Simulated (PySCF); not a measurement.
C2H4N2O2Si.
Cartesian coordinates in Å at the PBE0-D3(BJ)/def2-SVP level; atoms count from 1:
```
atom  x, y, z in Å
O1    -1.894   -0.719    1.276
Si2   -1.282    0.246    0.073
C3     0.579   -0.085    0.075
N4     1.551    0.456   -0.738
C5     2.620   -0.115   -0.293
O6     2.403   -0.954    0.713
N7     1.055   -0.931    0.952
H8    -1.219   -1.232    1.738
H9    -1.516    1.690    0.344
H10   -1.839   -0.112   -1.259
H11    3.650    0.003   -0.631
```

Method used: PBE0-D3(BJ)/def2-SVP geometry optimisation, gas phase (PySCF 2.14.0).

Take the most abundant isotopes and a rigid rotor. The values belong to one conformer with, in the numbering `[OH:1][SiH2:2][c:3]1[n:4][cH:5][o:6][n:7]1`, H–O1–Si2–C3 1°, O1–Si2–C3–N4 180°.

(1) Give the principal moments of inertia and the rotational constants in MHz.

(2) What kind of rotor is it?

(3) What does the inertial defect say?

(4) Give the other two planar moments, Paa and Pbb, and the rms extents of the mass along the axes.

(5) List the rotational levels J(Ka,Kc) to J = 2 (cm⁻¹).

(6) Predict some low-J microwave lines.

(7) Estimate the classical rotational partition function at 10 K, 25 K and 200 K.

## Answers

(1) Ia = 81.20, Ib = 343.24, Ic = 418.46 u·Å²; 505379 MHz·u·Å²/I gives A = 6224, B = 1472, C = 1208 MHz.

(2) An asymmetric top: κ = (2 × 1472 − 6224 − 1208)/(6224 − 1208) = -0.89.

(3) Not planar: Δ = Ic − Ia − Ib = -5.98 u·Å². For a rigid frame Δ = −2 Σ m c², so Σ m c² = 2.99 u·Å² lies off the ab plane, practically all of it from hydrogen. The atom farthest from that plane is 1.23 Å away.

(4) Paa = Σ m a² = (Ib + Ic − Ia)/2 = 340.25 and Pbb = Σ m b² = (Ia + Ic − Ib)/2 = 78.21 u·Å². With the mass M = 116.00 u, the rms extents √(P/M) along a, b and c are 1.71, 0.82, 0.16 Å.

(5) Above 0(0,0):
J = 1: 1(0,1) 0.0894, 1(1,1) 0.2479, 1(1,0) 0.2567
J = 2: 2(0,2) 0.2678, 2(1,2) 0.4179, 2(1,1) 0.4444, 2(2,1) 0.9199, 2(2,0) 0.9202

(6) The dipole components are |μa| = 2.11 D, |μb| = 0.32 D, |μc| = 0.00 D; the mirror of this Cs structure is the ab plane, so μc vanishes by symmetry (the 0.01 D computed is a residue) and there are no c-type lines. The squared components, which scale the intensities, stand as 1.00 : 0.02 (a : b). Some of the stronger lines:

```csv
type,branch,"J(Ka,Kc)",MHz,lower level (cm⁻¹)
a,Q,"5(2,3) ← 5(2,4)",370,1.992
a,Q,"3(1,2) ← 3(1,3)",1588,0.673
a,Q,"4(1,3) ← 4(1,4)",2645,1.012
a,R,"1(0,1) ← 0(0,0)",2680,0.000
a,R,"2(1,2) ← 1(1,1)",5096,0.248
a,R,"2(0,2) ← 1(0,1)",5349,0.089
a,R,"3(1,3) ← 2(1,2)",7637,0.418
a,R,"3(0,3) ← 2(0,2)",7997,0.268
a,R,"3(2,2) ← 2(2,1)",8040,0.920
a,R,"3(2,1) ← 2(2,0)",8083,0.920
a,R,"4(1,4) ← 3(1,3)",10170,0.673
a,R,"4(0,4) ← 3(0,3)",10614,0.535
a,R,"4(3,2) ← 3(3,1)",10741,2.003
a,R,"4(3,1) ← 3(3,0)",10743,2.003
a,R,"5(1,5) ← 4(1,4)",12695,1.012
a,R,"5(2,4) ← 4(2,3)",13377,1.545
a,R,"5(4,1) ← 4(4,0)",13424,3.501
a,R,"5(3,3) ← 4(3,2)",13435,2.361
a,R,"5(3,2) ← 4(3,1)",13440,2.361
```

(7) Point group Cs, symmetry number σ = 1; q = (√π/σ)·√((kT/h)³/(ABC)), k/h = 20836.6 MHz/K: 1600 at 10 K, 6330 at 25 K, 143000 at 200 K.

No PBE0-D3(BJ)/def2-SVP frequencies stand behind this structure, so it isn't proved a minimum. Constants of a rigid frame at the computed geometry: no zero-point averaging, no centrifugal distortion. Quadrupole hyperfine structure (14N) is left out.

Timing: the PBE0-D3(BJ)/def2-SVP geometry optimisation behind this (11 atoms in its input) took 78 s on one thread of Intel Xeon Platinum 8175M, with a peak memory of 0.51 GiB. The host was shared with other jobs, which can slow a run.
